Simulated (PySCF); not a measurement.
**Nuclear quadrupole coupling in `O=[S@@]1C=CCC[C@H]1O[SiH3]`**

Species: C5H10O2SSi.
Cartesian coordinates in Å at the GFN2-xTB level; atoms count from 1:
```
atom  x, y, z in Å
O1     0.625   -0.418   -2.460
S2     0.149   -0.988   -1.195
C3    -1.645   -0.745   -1.211
C4    -2.368   -0.284   -0.206
C5    -1.845    0.163    1.121
C6    -0.357   -0.108    1.316
C7     0.446    0.319    0.100
O8     1.787    0.399    0.376
Si9    3.049    0.366   -0.663
H10   -2.079   -1.033   -2.155
H11   -3.440   -0.178   -0.328
H12   -2.039    1.237    1.212
H13   -2.418   -0.326    1.913
H14    0.011    0.426    2.195
H15   -0.184   -1.175    1.479
H16    0.085    1.261   -0.333
H17    3.227   -0.965   -1.237
H18    2.918    1.377   -1.706
H19    4.068    0.683    0.329
```

Field gradients from the PBE0/pcSseg-1 density (PySCF, non-relativistic), principal values in atomic units, ordered |Vxx| ≤ |Vyy| ≤ |Vzz|:

```csv
atom,Vxx,Vyy,Vzz
O1,-0.4381,-1.2717,1.7098
S2,0.7277,1.1707,-1.8984
O8,-0.4743,-1.2127,1.6870
```

**Question.** Find the asymmetry η = (Vxx − Vyy)/Vzz and the couplings χ = eQV/h (234.96 MHz × Q in barn × V in au), with Q(17O) = −0.0256 b, Q(33S) = −0.0678 b.

**Answer.** 
| atom | environment | nucleus | η | χzz (MHz) | χxx (MHz) | χyy (MHz) |
| --- | --- | --- | --- | --- | --- | --- |
| O1 | sulfinyl oxygen | 17O | 0.49 | -10.28 | 2.64 | 7.65 |
| S2 | sulfinyl sulfur | 33S | 0.23 | 30.24 | -11.59 | -18.65 |
| O8 | silyl ether oxygen | 17O | 0.44 | -10.15 | 2.85 | 7.29 |

**Question.** What is Vzz at O1 in SI units (1 au = 9.71736 × 10²¹ V/m²)?

**Answer.** 1.7098 au = 16.615 × 10²¹ V/m².

**Question.** And the gradient at the other heavy atoms, for which no coupling is worked out here?

**Answer.** 
```tsv
atom	environment	Vzz (au)	η
C3	alkene CH carbon	-0.267	0.29
C4	alkene CH carbon	0.343	0.34
C5	allylic carbon	0.061	0.59
C6	ring CH2 carbon	-0.073	0.79
C7	sp3 carbon bound to oxygen	0.279	0.98
Si9	oxygen-bound silicon	0.633	0.05
```

Were the hydrogens deuterons (Q(2H) = 0.00286 b), χzz would run from 108 kHz (H17) to 221 kHz (H10).

The structure is a single GFN2-xTB conformer in the gas phase; no vibrational or solvent corrections. GFN2-xTB bond lengths can be off by several hundredths of an ångström, more for odd bonds, and the gradients follow them. With so small a basis the couplings can be 20 % off.

Time and hardware: the PBE0/pcSseg-1 NMR shielding run behind this (19 atoms in its input) took 64 s on one thread (processor not recorded).
